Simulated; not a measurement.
Am66+, 29 electrons, occupied as [Ar] 3d10 4s1. Method: scalar-relativistic Kohn-Sham, SCAN, spin-polarised, spherical densities, finite nucleus; open shells are filled with parallel spins first (spin-orbit coupling, left out, can overturn this in heavy ions); meta-GGA in the generalised Kohn-Sham scheme; Fermi nuclear charge, rms radius 5.9048 fm; computed with a radial shooting solver on a logarithmic mesh with Libxc functionals.

Normalised radial functions P(r) = r R(r), r in bohr:

```
   r/bohr * 3p down (the largest magnitude, 2.87, reaches the edge; | marks zero)
 0.001523                             *
 0.002165                             |*
 0.003079                             |*
 0.004343                             | *
 0.006176                             |   *
 0.008781                             |     *
  0.01249                             |        *
  0.01775                             |            *
  0.02525                             |               *
   0.0359                             |               *
  0.05104                             |       *
  0.07258                     *       |
   0.1032     *                       |
   0.1456  *                          |
    0.207             *               |
   0.2943                        *    |
   0.4185                            *|
    0.595                             *
   0.8461                             *
```

3p down: eigenvalue -8897.0 eV, 1 radial node at r = 0.0617 bohr, <r> = 0.142 bohr, 90 % of the charge inside 0.211 bohr.

The run behind this took 0.24 s of wall time on one thread (processor not recorded).
